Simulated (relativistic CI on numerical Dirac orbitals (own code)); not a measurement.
## Fr48+: q coefficients and field-shift factors

These numbers are calculated, not measured: Dirac-Coulomb-Breit CI, orbitals from a KLI potential per configuration, derivatives by finite differences, unscaled Slater integrals, QED left out (own radial code, finite nucleus).

Configurations in the expansion (outside the closed core [Ar] 3d10): 4s2 4p6 4d3, 4s2 4p6 4d2 4f, 4s2 4p5 4d4, 4s2 4p6 4d 4f2, 4s 4p6 4d4, 4p6 4d5, 4s2 4p6 4d2 5s, 4s2 4p6 4d 4f 5s. Levels of other configurations are missing.

With x = (α/α₀)² − 1 an excitation energy changes as ω = ω₀ + qx; K = 2q/ω₀ is the relative enhancement. Terms are leading LS components, so labels can repeat. The field-shift factor is F = δν/δ⟨r²⟩ for the transition from the lowest level.

Lowest level 4s2 4p6 4d3 4F_3/2.

| Level | ω₀ (cm⁻¹) | q (cm⁻¹) | F (GHz/fm²) |
| --- | --- | --- | --- |
| 4s2 4p6 4d3 4F_5/2 | 317970 | 361900 | 20 |
| 4s2 4p6 4d3 4P_3/2 | 340750 | 358900 | 19.3 |
| 4s2 4p6 4d3 4P_1/2 | 363071 | 360500 | 18.7 |
| 4s2 4p6 4d3 2G_7/2 | 363096 | 364600 | 20.2 |
| 4s2 4p6 4d3 2H_9/2 | 364488 | 358700 | 20.9 |
| 4s2 4p6 4d3 2D_5/2 | 457804 | 372700 | 20.1 |
| 4s2 4p6 4d3 4F_7/2 | 672320 | 720700 | 39.9 |
| 4s2 4p6 4d3 4F_9/2 | 694849 | 724100 | 40.8 |
| 4s2 4p6 4d3 4P_3/2 | 708512 | 724100 | 38.4 |
| 4s2 4p6 4d3 2P_1/2 | 721519 | 724800 | 38.8 |
| 4s2 4p6 4d3 4P_5/2 | 725337 | 717800 | 37.2 |
| 4s2 4p6 4d3 2H_11/2 | 736455 | 721400 | 41.9 |
| 4s2 4p6 4d3 2F_5/2 | 764689 | 730000 | 38.1 |

At this charge energies of transitions that change n are usually good to better than 1 %, and those within a shell (Δn = 0) to a few per cent.

Q: Which transition from the lowest level has the largest |K|?

A: 4s2 4p6 4d3 4F_5/2 at 317970 cm⁻¹, K = 2.28.
